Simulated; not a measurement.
The francium ion Fr58+, configuration [Ar] 3d10 4s1 (the NIST ground configuration).

Calculated with a radial shooting solver on a logarithmic mesh with Libxc functionals: scalar-relativistic Kohn-Sham, PBE, spin-unpolarised, spherical densities, point nucleus.

Energy parts (Ry):
part                       energy
total                 -42954.4878
kinetic                50234.3039
electron-nucleus      -99546.7488
Hartree                 6947.8037
exchange-correlation    -589.8465

Orbitals (lengths in bohr, moments of r in powers of bohr; r(90%) holds 90 % of the orbital's charge):
orbital  occ.  eigenvalue (Ry)  r(90%)
1s          2        -7710.332  0.0272
2s          2        -1614.472  0.0967
2p          6        -1403.493  0.0931
3s          2        -573.7546   0.230
3p          6        -513.6554   0.237
3d         10        -459.9289   0.221
4s          1        -285.9054   0.436

The highest occupied level is 4s at -3889.9 eV. For comparison, the ionisation energy in NIST's Atomic Spectra Database is 3907 eV (semi-empirical). In exact Kohn-Sham theory the highest level is minus the ionisation energy, but local and semilocal functionals leave it too shallow, through self-interaction and a potential that decays too fast; potentials with the right tail come closer. Summed over all electrons, <r^2> = 0.6132 bohr^2, which gives a Langevin (diamagnetic) susceptibility term of -0.486 x 10^-6 cm^3/mol. The density falls to 0.001 e/bohr^3 at r = 0.72 bohr.

Beside tabulated values, note that spin-unpolarised runs miss the spin-polarisation part of the exchange energy of open shells, and scalar-relativistic runs lack spin-orbit coupling.

The calculation behind this took 0.1 s on one thread (processor not recorded).
